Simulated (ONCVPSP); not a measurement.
**Be (Z = 4): ONCV pseudisation with BLYP, non-relativistic reference atom.**

ONCVPSP 4.0.1 input, shortened (lines: element, Z, core and valence counts, functional; n l f; lmax; l rc ep ncon nbas qcut; lloc lpopt rc5 dvloc0; l nproj debl; icmod fcfact rcfact), BLYP, non-relativistic:

```
  Be 4.00    1    1  -106131      upf
    1    0    2.00
    2    0    2.00
    2
    0    2.25    0.00    4    7    2.70
    1    1.75    0.04    4    8    4.20
    2    1.75    0.44    4    7    6.50
    4    1    1.30    0.00
    0    2    3.50
    1    2    3.50
    2    2    1.30
    0    0.00    0.00
```

In the p channel the program set the typed energies aside and used 0.050, 3.550 Ha.

All-electron outer shells of the reference configuration (BLYP, non-relativistic, ld1.x):

```
shell  level (eV)  outermost node (bohr)  outermost maximum (bohr)
   1s     -106.57                      –                      0.27
   2s       -5.47                   0.59                      2.02
```

Calculated quality:

```
Cutoffs needed      : 4.3 Ha and 20 Ha (the cutoffs (Ha) at which the residual kinetic energy of the hardest occupied pseudo-wave falls to 1 and 0.1 mHa per electron) The cutoffs count occupied waves only; projector 2 of the p channel, the hardest unoccupied one, needs 41 Ha at the loose tolerance.
Ghost test          : no bound ghost flagged; no localised positive-energy state flagged
Configuration tests : 1 of 4 tests not solved or not reliable
```

Generation and tests took about 3.3 s on one core of a shared server CPU.
